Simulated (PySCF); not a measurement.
## Ge2H4OF2

The system: Ge2H4OF2, a small molecule; neutral, singlet. The structure, one conformer, was relaxed in the gas phase by PBE0-D3(BJ)/def2-SVP. No frequency run checks that it is a minimum.

SMILES: [F][GeH]([F])[O][GeH3]

```xyz
9

Ge    1.504   -0.091   -0.327
O     0.008   -0.889    0.018
Ge   -1.597   -0.173    0.406
F     1.563    1.342    0.638
F     1.479    0.501   -1.947
H     2.726   -0.964   -0.103
H    -1.639    0.082    1.921
H    -1.760    1.133   -0.389
H    -2.612   -1.238   -0.024
```
Atom numbers follow the order of the file, from 1.

Shieldings: GIAO PBE0/pcSseg-2. Shifts are against computed references at the same level: H TMS (σ 31.24 ppm). Core levels by delta-SCF with SCAN, pcX-2 on the ionised atom and pcseg-1 elsewhere, spin-free X2C; from the vacuum level, for chosen atoms.

Problem. Give the NMR and core-level values of the distinct atoms.

Solution. 
```json
{"atoms": "Ge1", "bonded to": "2 F + 1 O + 1 H", "σ (ppm)": "1389.6", "δ (ppm)": "-", "core level (eV)": "-"}
{"atoms": "O2", "bonded to": "2 Ge", "σ (ppm)": "288.4", "δ (ppm)": "-", "core level (eV)": "1s 537.93"}
{"atoms": "Ge3", "bonded to": "1 O + 3 H", "σ (ppm)": "1407.2", "δ (ppm)": "-", "core level (eV)": "-"}
{"atoms": "F4", "bonded to": "1 Ge", "σ (ppm)": "330.6", "δ (ppm)": "-", "core level (eV)": "1s 691.92"}
{"atoms": "F5", "bonded to": "1 Ge", "σ (ppm)": "329.2", "δ (ppm)": "-", "core level (eV)": "1s 691.88"}
{"atoms": "H6", "bonded to": "1 Ge", "σ (ppm)": "25.33", "δ (ppm)": "5.92", "core level (eV)": "-"}
{"atoms": "H7 H8 H9", "bonded to": "1 Ge", "σ (ppm)": "25.92", "δ (ppm)": "5.32", "core level (eV)": "-"}
```

Values are those of this one static structure, with the three H of a rotating XH3 group averaged; atoms that internal rotation interchanges would show their mean in an NMR spectrum.

Problem. By CAM-B3LYP/def2-SVPD (TDDFT singlets, Tamm-Dancoff triplets, ionisation by delta-SCF), where does absorption start, and what does vertical ionisation take?

Solution. The lowest singlet lies at 7.21 eV (f 0.008), the strongest of the first 6 at 8.34 eV (f 0.057), the lowest triplet at 6.74 eV; vertical ionisation takes 11.49 eV.

Shieldings and excitations lack spin-orbit coupling, which matters at and next to atoms heavier than Zn.

Time and hardware: 3 timed runs behind this (inputs of 9 atoms) took 14 to 88 s of wall time each, on one thread of Arm Neoverse V2. Among them: PBE0/pcSseg-2 NMR shielding, 52 s; TDDFT CAM-B3LYP/def2-SVPD, 88 s. This isn't a like-for-like benchmark. The hosts were shared with other jobs.
